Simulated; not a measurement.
Polarisability of the uranium ion U6+, [Rn], at imaginary frequency. Calculated with a radial shooting solver on a logarithmic mesh with Libxc functionals: scalar-relativistic Kohn-Sham, LDA (Slater exchange, Perdew-Wang correlation), spin-polarised, spherical densities, finite nucleus; Fermi nuclear charge, rms radius 5.8571 fm. Response by self-consistent Sternheimer equations with the Hartree and adiabatic LDA kernel, the relativistic mass of each level held fixed and spin-orbit coupling left out.

w (hartree),alpha1(iw) (bohr^3),alpha2(iw) (bohr^5)
0.00266,4.970,15.86
0.0143,4.969,15.86
0.0360,4.966,15.83
0.0697,4.958,15.77
0.118,4.936,15.59
0.186,4.887,15.23
0.280,4.787,14.56
0.413,4.592,13.47
0.605,4.234,11.94
0.892,3.635,10.06
1.35,2.781,7.873
2.12,1.818,5.373
3.59,0.9835,2.885
6.94,0.3989,1.078
17.5,0.09634,0.2154

Static values: alpha1 = 4.970 bohr^3 (0.7364 angstrom^3; uncoupled 8.390), alpha2 = 15.86 bohr^5, alpha3 = 68.91 bohr^7.

Run time: the run behind this took 3.4 s on one thread (processor not recorded).
